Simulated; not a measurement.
`C[O][Sc]([CH3])[O][SiH3]` + `[OH][Sn]([OH])([OH])[Cl]` → `C[O][Sc]([Cl])[O][SiH3]` + `[CH3][Sn]([OH])([OH])[OH]`  (redistribution)

Computed with an electronic-structure code on PBE0-D4/def2-TZVP structures; ΔE is electronic, products minus reactants. CCSD(T)/CBS is the MP2 limit (def2-TZVPP, def2-QZVPP) plus CCSD(T) − MP2 in def2-TZVPP, frozen cores. Functionals use def2-TZVPP. B3LYP here is the variant with VWN-RPA as its local correlation; programs differ in this. def2 core potentials past Kr. For Sc, Sn outer-core shells are correlated without core-valence functions, which leaves a few kJ/mol of doubt a bond. Scalar relativity is left out up to krypton. Each species was taken in one conformer, which may not be the lowest.

```
             level  ΔE (kJ/mol)  difference from CCSD(T)/CBS
           BLYP-D4       -158.1                          0.0
        r2SCANh-D4       -160.2                         -2.1
        r2SCAN0-D4       -160.9                         -2.8
          BHLYP-D4       -161.5                         -3.4
      CAM-B3LYP-D4       -161.8                         -3.7
           ωB97M-V       -157.4                          0.7
            B2PLYP       -163.8                         -5.7
          PBE-QIDH       -163.7                         -5.6
            r2SCAN       -159.8                         -1.7
             B3LYP       -160.2                         -2.1
             BHLYP       -162.1                         -4.0
    MP2/def2-TZVPP       -168.4                        -10.3
SCS-MP2/def2-TZVPP       -165.5                         -7.4
     HF/def2-QZVPP       -159.4                         -1.3
    MP2/def2-QZVPP       -164.3                         -6.2
      HF/CBS(def2)       -159.1                         -1.0
       CCSD(T)/CBS       -158.1                            0
```

Largest T1 diagnostic among the species: 0.015.

At CCSD(T), def2-SVP lies −6.7 kJ/mol from the extrapolated value and def2-TZVPP −6.0 kJ/mol. Leaving LDA and LC-ωPBE aside and taking each functional with its dispersion term where it has one, the values, not all of them listed here, spread over 10.0 kJ/mol, from B2PLYP to B97M-V. LDA lies −5.1 kJ/mol from PBE without D4. From BLYP to BHLYP (50 % exact exchange), in def2-TZVPP and without D4, ΔE moves by −3.5 kJ/mol.

CCSD(T)/CBS has its own doubt, a few kJ/mol and more with outer-core shells, so smaller differences from it don't rank the levels.

Wall-clock times of runs on species here (8 to 15 atoms): CCSD(T)/def2-SVP single point (4 runs), 5.5 to 30 s each on 2 to 4 threads, plus one NVIDIA H100 GPU for 2 of the runs; r2SCANh-D4/def2-TZVPP single point (4 runs), 3.8 to 18 s each on 2 to 4 threads, plus one NVIDIA H100 GPU for 2 of the runs; wB97M-V/def2-TZVPP single point (4 runs), 9 to 34 s each on 2 to 4 threads, plus one NVIDIA H100 GPU for 2 of the runs; PBE0-D4/def2-TZVP vibrational analysis (4 runs), 2.1 to 6.7 min each on 2 to 4 threads, plus one NVIDIA H100 GPU for 2 of the runs. They ran on various AMD EPYC, Arm Neoverse and Intel Xeon processors. The hosts and some GPUs were shared, and the program was a development build.
